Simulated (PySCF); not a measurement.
Harmonic spectrum computed at PBE0 in the def2-TZVP basis family (core potentials from Rb on, PySCF, no spin–orbit coupling):

```tsv
ω (cm⁻¹)	IR (km/mol, summed over degenerate members)	degeneracy
314	0.5	2
537	0.1	1
564	0.0	1
1077	601	2
```

Which molecule gave it? In each, all ligands are bound to the one heavy central atom.
A. ZrCl₃⁺ (singlet)
B. GeCl₃⁺ (singlet)
C. RuCl₃⁺ (triplet)
D. TiCl₃⁺ (singlet)
E. CCl₃⁺ (singlet)

E. It has D3h symmetry with C–Cl 1.641 Å (×3).

Time and hardware: 5 timed runs behind this took 20 to 72 s of wall time each (median 37 s), on 4 threads of Arm Neoverse V2 or Intel Xeon Platinum 8259CL (Skylake/Cascade Lake), where recorded. Some shared hosts.
